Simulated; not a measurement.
Two isomers of CH3NSSi: A = `N#CS[SiH3]`, B = `N=C1[SiH2]S1`.

Isolated molecules relaxed with PBE0-D4/def2-TZVP; ΔE leaves out vibrations. CCSD(T)/CBS is the MP2 limit (def2-TZVPP, def2-QZVPP) plus CCSD(T) − MP2 in def2-TZVPP, frozen cores. DFT in def2-TZVPP. B3LYP here is the variant with VWN-RPA as its local correlation; programs differ in this. Each species was taken in one conformer, which may not be the lowest.

A:

```xyz
7

N    -2.1598    1.2187   -1.2049
C    -1.5155    1.0363   -0.2633
S    -0.5950    0.7887    1.1235
Si    0.8403   -0.5566    0.2040
H     1.5421    0.1516   -0.8885
H     1.7538   -0.8820    1.3235
H     0.1341   -1.7567   -0.2944
```

B:

Z-matrix (Å, degrees):
```
Si
C 1 1.820
S 1 2.125 2 54.5
H 1 1.479 2 120.4 3 -104.4
H 1 1.479 2 120.4 3 104.4
N 2 1.250 1 152.1 3 180.0
H 6 1.021 2 113.5 1 180.0
```

Problem. Which is lower in electronic energy at CCSD(T)/CBS, and by how much? (An estimate is asked.)

Solution. Computed: A, by 14.2 kcal/mol.

Problem. Give E(B) − E(A) in kcal/mol with r2SCAN-D4, BLYP-D4, CCSD(T)/def2-SVP, B3LYP-D4, CCSD(T)/def2-TZVPP, MP2/def2-TZVPP, B2PLYP. (An estimate is asked.)

Solution. Computed: r2SCAN-D4 8.5, BLYP-D4 12.4, CCSD(T)/def2-SVP 19.1, B3LYP-D4 13.3, CCSD(T)/def2-TZVPP 16.3, MP2/def2-TZVPP 17.0, B2PLYP 15.5. None reverses the order clearly.

Problem. Does the order hold for the free energy at 298.15 K (harmonic terms from PBE0-D4)? (Best estimate.)

Solution. Computed: Yes: G(B) − G(A) = +17.4 kcal/mol, for one conformer each.

Largest T1 diagnostic: 0.017.

From PBE to PBE0 (25 % exact exchange), in def2-TZVPP and without D4, E(B) − E(A) moves by +1.8 kcal/mol. At CCSD(T), def2-SVP lies +4.9 kcal/mol from the extrapolated value and def2-TZVPP +2.1 kcal/mol.

Wall-clock times of runs on species here (7 atoms): CCSD(T)/def2-SVP single point (2 runs), 1.4 to 1.8 s each; PBE0-D4/def2-TZVPP single point (2 runs), 2.1 to 2.8 s each; B3LYP-D4/def2-TZVPP single point (2 runs), 3 to 4.1 s each; MP2/def2-QZVPP single point (2 runs), 12 to 15 s each; PBE0-D4/def2-TZVP relaxation (2 runs), 17 to 23 s each; PBE0-D4/def2-TZVP vibrational analysis (2 runs), 89 to 98 s each. They ran on 2 threads of Arm Neoverse V2 or Intel Xeon Platinum 8488C. The hosts were shared with other jobs. The program was a development build.
